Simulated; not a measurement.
Q: Ra18+, configuration [Xe] 4f14 5d2 (the NIST ground configuration). Calculated with a radial shooting solver on a logarithmic mesh with Libxc functionals: non-relativistic Kohn-Sham, LB94 model potential, spin-polarised, spherical densities, point nucleus; open shells are filled with parallel spins first (spin-orbit coupling, left out, can overturn this in heavy ions); relativity is left out, which matters for an element this heavy. Some entries of the table are withheld. Estimate them.

orbital,occ.,eigenvalue (eV),<1/r> (bohr^-1),r(max) (bohr)
1s down,1,-92169.18,87.48,0.01141
1s up,1,-92169.15,87.48,0.01141
2s up,1,-16149.98,20.71,0.06179
2s down,1,-16149.74,20.71,0.06179
2p up,3,-15619.65,20.76,0.04783
2p down,3,-15619.52,20.76,0.04783
3s up,1,-4281.755,8.119,0.1675
3s down,1,-4281.670,8.119,0.1675
3p up,3,-4023.052,8.087,0.1571
3p down,3,-4022.907,8.087,0.1571
3d up,5,-3538.730,8.036,0.1225
3d down,5,-3538.418,8.036,0.1226
4s up,1,-1317.640,3.635,0.3678
4s down,1,-1317.431,3.633,0.3679
4p up,3,-1199.987,3.561,0.3649
4p down,3,-1199.782,3.559,0.3650
4d up,5,-981.1949,3.412,0.3531
4d down,5,-981.0061,3.410,0.3532
4f up,7,-680.2402,3.171,0.3017
4f down,7,-680.1246,3.170,0.3017
5s up,1,-539.0552,1.749,(1)
5s down,1,-538.6442,1.754,(2)
5p up,3,-492.5533,1.677,0.7724
5p down,3,-492.0159,1.683,0.7710
5d up,2,-410.1272,1.531,0.8226
5d down,0,-409.3712,1.536,0.8206

A: 
(1) 5s up r(max) (bohr): 0.7505
(2) 5s down r(max) (bohr): 0.7493

Run time: the run behind this took 0.38 s of wall time on one thread (processor not recorded).
